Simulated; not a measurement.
One change: `C[SiH]1C=N1` becomes `C[SiH]1N=C1N`.

PBE0-D4/def2-TZVP geometries, multiplicity 1. Each molecule was computed in one conformer, which needn't be the lowest.

```csv
property,`C[SiH]1C=N1`
HOMO–LUMO gap (ωB97M-V/def2-TZVPP) / eV,10.25
LUMO energy (B3LYP/def2-TZVPP) / eV,-0.87
LUMO energy (PBE0/def2-TZVPP) / eV,-0.62
size of the dipole moment (ωB97M-V/def2-TZVPP) / D,2.42
HOMO energy (PBE/def2-TZVPP) / eV,-5.25
size of the dipole moment (PBE/def2-TZVPP) / D,2.15
```

(1) What does the change do to each property? (Best estimate.)

## Answers

(1) The calculation gave: 
| property | `C[SiH]1N=C1N` | shift |
| --- | --- | --- |
| HOMO–LUMO gap (ωB97M-V/def2-TZVPP) / eV | 10.52 | 0.27 |
| LUMO energy (B3LYP/def2-TZVPP) / eV | 0.08 | 0.95 |
| LUMO energy (PBE0/def2-TZVPP) / eV | 0.32 | 0.94 |
| size of the dipole moment (ωB97M-V/def2-TZVPP) / D | 2.82 | 0.40 |
| HOMO energy (PBE/def2-TZVPP) / eV | -5.04 | 0.21 |
| size of the dipole moment (PBE/def2-TZVPP) / D | 2.72 | 0.57 |

With PBE0 the HOMO rises by 0.17 eV and the LUMO rises by 0.94 eV, so the gap widens by about 0.77 eV. PBE moves the HOMO by 0.21 eV and ωB97M-V by 0.12 eV. Dipoles are sizes alone; their direction can turn.

B3LYP here is the variant with VWN-RPA as its local correlation; programs differ in this.

Positive LUMOs are unbound, so they and the gaps depend on the basis.

Wall times of runs on species here (9 to 11 atoms): PBE0-D4/def2-TZVPP single point (2 runs), 2.3 to 2.7 s each on 2 to 4 threads; B97M-V/def2-TZVPP single point, 6 s on 2 threads; PBE0-D4/def2-TZVP relaxation (2 runs), 22 to 23 s each on 2 to 4 threads; PBE0-D4/def2-TZVP vibrational analysis, 94 s on 2 threads. They ran on Arm Neoverse V1 or Intel Xeon at 2.6 GHz. The hosts were shared, so the times are rough. The program was a development build.
